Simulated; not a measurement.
Spin states of [SiBr2]+, started from a rough parent molecule geometry. Each multiplicity (2, 4) was relaxed separately from this start (or a copy with other small noise):

```xyz
3

Si     0.0094    -0.0147     0.9587
Br     0.9413    -1.4427    -0.4987
Br    -0.9507     1.4575    -0.4600
```

Charge 1. Energies are electronic, without zero-point terms. Only these multiplicities were tried. The multiplicity alone is fixed; the spatial state is the one that the search reached.

**Question.** Give the order of the spin states from PBE/def2-TZVP (unrestricted).

**Answer.** Doublet < quartet. The doublet lies lowest; the quartet follows 77.1 kcal/mol above it.

```
state    ΔE (kcal/mol)  <S²>  point group                 bonding  Hessian
-------  -------------  ----  -----------  ----------------------  -------
doublet            0.0  0.75          C2v  same bonds, bent, 123°  minimum
quartet           77.1  3.75          C2v   same bonds, bent, 89°  minimum
```

- doublet: distances Si1–Br2 2.152 Å, Si1–Br3 2.152 Å; angles at Si1 123°.
- quartet: distances Si1–Br2 2.274 Å, Si1–Br3 2.274 Å; angles at Si1 89°.
